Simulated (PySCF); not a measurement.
# Calculated properties of 3,5-difluoropyridine, `FC1=CN=CC(F)=C1`

3,5-difluoropyridine, C₅H₃F₂N.
Cartesian coordinates in Å at the GFN2-xTB level; atoms count from 1:
```
atom  x, y, z in Å
F1     2.3727    1.0488    0.0300
C2     1.1834    0.4293    0.0216
C3     1.1179   -0.9527    0.1391
N4    -0.0328   -1.5982    0.1360
C5    -1.1559   -0.9160    0.0179
C6    -1.1636    0.4672   -0.1045
F7    -2.3258    1.1254   -0.2235
C8     0.0251    1.1779   -0.1042
H9     2.0134   -1.5487    0.2376
H10   -2.0757   -1.4824    0.0207
H11    0.0468    2.2521   -0.1966
```

Among its groups: pyridine-type ring nitrogen and C–F bond.

From GFN2-xTB geometry:

```yaml
Point_group_of_the_GFN2-xTB_geometry: C2v
Rotational_constants_A_B_C_of_the_GFN2-xTB_geometry: 3.882, 1.785, 1.223 GHz
```

PBE0/pcSseg-1 ground state and GIAO shieldings, non-relativistic (PySCF):

```yaml
Dipole_moment: 0.88 D
HOMO_energy: -7.83 eV
LUMO_energy: -1.34 eV
HOMO–LUMO_gap: 6.49 eV
Lowest_Hirshfeld_atomic_charge: -0.15 e on N4
Highest_Hirshfeld_atomic_charge: +0.09 e on C2/C6
13C_chemical_shifts_computed_TMS_as_zero_by_class: 168.9 (C2/C6), 139.9 (C3/C5), 117.0 (C8) ppm
1H_chemical_shifts_computed_TMS_as_zero_by_class: 8.72 (H9/H10), 7.39 (H11) ppm
Isotropic_shieldings_of_nuclei_other_than_C_and_H_by_class: -104 (N4), 299 (F1/F7) ppm
Mayer_bond_orders_between_heavy_atoms: F1–C2 0.92, C2–C3 1.36, C3–N4 1.47, N4–C5 1.47, C5–C6 1.36, C6–F7 0.92, C6–C8 1.39, C8–C2 1.39
```

Monoisotopic mass from the formula: 115.0234 u.

With B = h/(8π²I), that is 505.379 GHz u Å² over I, the principal moments of inertia are 130.2, 283.1 and 413.3 u Å² (most abundant isotopes); the inertial defect Ic − Ia − Ib is 0.0 u Å² (zero for a rigid planar frame, negative otherwise). The dipole matches unit charges of opposite sign 0.18 Å apart (1 e·Å = 4.8032 D). Point group C2v permits a dipole; with 0.88 D the species has a pure rotational spectrum. The rotational constants make it an asymmetric top with κ = (2B − A − C)/(A − C) = -0.58, nearer the prolate limit (−1).

Isolated species at its GFN2-xTB geometry, gas phase.

For the NMR shielding job (PBE0/pcSseg-1), hardware: Arm Neoverse N1, one thread, no GPU, shared host. Cost: 23 s of wall time.
